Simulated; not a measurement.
The numbers below are computed, except where a source is named.
Species: Pu26+. Configuration: [Xe] 4f14 (the NIST ground configuration).

Code: a radial shooting solver on a logarithmic mesh with Libxc functionals. Model: Dirac Kohn-Sham, exchange-only PBE, spin-unpolarised, spherical densities, finite nucleus; Fermi nuclear charge, rms radius 5.8948 fm.

Energy parts (eV):
| part | energy |
|---|---|
| total | -800037.63 |
| kinetic | 991589.84 |
| electron-nucleus | -2028935.94 |
| Hartree | 250017.85 |
| exchange | -12709.38 |

Orbitals (lengths in bohr, moments of r in powers of bohr; <r^-3> diverges for s and p1/2):
| orbital | occ. | eigenvalue (eV) | <r^2> | <r^-3> | <1/r> | <r> |
|---|---|---|---|---|---|---|
| 1s1/2 | 2 | -122551.4 | 0.0002466 | - | 127.3 | 0.01323 |
| 2s1/2 | 2 | -23627.74 | 0.003617 | - | 32.35 | 0.05469 |
| 2p1/2 | 2 | -22852.22 | 0.002476 | - | 32.35 | 0.04412 |
| 2p3/2 | 4 | -18590.28 | 0.003638 | 38230 | 23.37 | 0.05462 |
| 3s1/2 | 2 | -6497.986 | 0.02337 | - | 11.76 | 0.1424 |
| 3p1/2 | 2 | -6139.480 | 0.02092 | - | 11.68 | 0.1335 |
| 3p3/2 | 4 | -5149.873 | 0.02699 | 9595 | 9.299 | 0.1523 |
| 3d3/2 | 4 | -4577.524 | 0.02017 | 1713 | 9.204 | 0.1311 |
| 3d5/2 | 6 | -4378.769 | 0.02178 | 1301 | 8.734 | 0.1366 |
| 4s1/2 | 2 | -2150.664 | 0.1070 | - | 5.069 | 0.3077 |
| 4p1/2 | 2 | -1986.584 | 0.1061 | - | 4.965 | 0.3052 |
| 4p3/2 | 4 | -1722.411 | 0.1322 | 2601 | 4.151 | 0.3413 |
| 4d3/2 | 4 | -1459.827 | 0.1299 | 439.9 | 3.981 | 0.3360 |
| 4d5/2 | 6 | -1411.055 | 0.1379 | 325.5 | 3.818 | 0.3465 |
| 4f5/2 | 6 | -1065.938 | 0.1267 | 82.64 | 3.577 | 0.3303 |
| 4f7/2 | 8 | -1052.716 | 0.1303 | 77.23 | 3.516 | 0.3352 |
| 5s1/2 | 2 | -937.4396 | 0.4099 | - | 2.406 | 0.6065 |
| 5p1/2 | 2 | -868.5502 | 0.4307 | - | 2.320 | 0.6206 |
| 5p3/2 | 4 | -791.3268 | 0.5132 | 782.2 | 2.042 | 0.6779 |

The highest occupied level is 5p3/2 at -791.33 eV. The electron density at the nucleus is 7.245e+06 e/bohr^3. Summed over all electrons, <r^2> = 8.273 bohr^2, which gives a Langevin (diamagnetic) susceptibility term of -6.55 x 10^-6 cm^3/mol. For comparison, the ionisation energy in NIST's Atomic Spectra Database is 820 eV (theoretical). In exact Kohn-Sham theory the highest level is minus the ionisation energy; the functional's error, spin-orbit coupling or QED terms that a run lacks, the filling of open shells and the uncertainty of a tabulated value can all part the two.

Cost: the run behind this needed 0.17 s on one thread (processor not recorded).
